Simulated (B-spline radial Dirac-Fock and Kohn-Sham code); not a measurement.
# Scattering functions of Ra⁶⁰⁺

System: radium as Ra⁶⁰⁺ in the configuration [Ar] 3d10.

Input of the calculation (task.json; shells as n, l, electrons):

```json
{"items": [{
  "Z": 88,
  "q": 60,
  "cfg": [[1, 0, 2], [2, 0, 2], [2, 1, 6], [3, 0, 2], [3, 1, 6], [3, 2, 10]],
  "A": 226,
  "rrms": 5.7211,
  "do": ["scatter"],
  "s": [0.0, 0.05, 0.1, 0.15, 0.2, 0.25, 0.3, 0.35, 0.4, 0.45, 0.5, 0.6, 0.7, 0.8, 0.9, 1.0, 1.1, 1.2, 1.4, 1.6, 1.8, 2.0, 2.5, 3.0, 3.5, 4.0, 5.0, 6.0],
  "pz": [0, 0.1, 0.2, 0.3, 0.4, 0.5, 0.6, 0.8, 1.0, 1.2, 1.4, 1.6, 1.8, 2.0, 2.5, 3.0, 4.0, 5.0, 7.0, 10.0, 15.0, 20.0, 30.0, 40.0, 60.0, 100.0],
  "hv_scatter": [1000, 5000, 8047.8, 17479.3, 20000, 30000, 500000, 1000000]
}]}
```

Command: `python xray_run.py task.json out`

Method: Dirac-Fock densities. Computed with a radial finite-basis atomic code. f₀ is the Fourier transform of the spherical electron density, S the Waller-Hartree incoherent function, and s = sin θ/λ. The electron scattering factor follows from the Mott-Bethe formula f_e = 0.023934 Å⁻¹·(Z − f₀)/s².

```
s (Å⁻¹)      f₀       S  f_e (Å)
      0  28.000   0.000        –
   0.05  27.991   0.008  574.502
    0.1  27.964   0.030  143.690
   0.15  27.919   0.067   63.910
    0.2  27.857   0.120   35.987
   0.25  27.777   0.187   23.062
    0.3  27.680   0.268   16.041
   0.35  27.565   0.363   11.808
    0.4  27.434   0.472    9.060
   0.45  27.286   0.595    7.176
    0.5  27.122   0.731    5.828
    0.6  26.748   1.040    4.072
    0.7  26.314   1.395    3.013
    0.8  25.826   1.794    2.325
    0.9  25.287   2.230    1.853
      1  24.703   2.699    1.515
    1.1  24.079   3.196    1.264
    1.2  23.420   3.717    1.073
    1.4  22.022   4.808    0.806
    1.6  20.552   5.938    0.631
    1.8  19.054   7.074    0.509
      2  17.566   8.192    0.421
    2.5  14.092  10.802    0.283
      3  11.215  13.058    0.204
    3.5   9.044  14.963    0.154
      4   7.513  16.571    0.120
      5   5.772  19.117    0.079
      6   4.879  21.020    0.055
```

f₀ starts at the number of electrons, 28, and has fallen to half at s ≈ 2.52 Å⁻¹. The sum of ⟨r²⟩ over the electrons is 0.4867 bohr². For an ion f_e diverges as s goes to zero, because of the net charge.
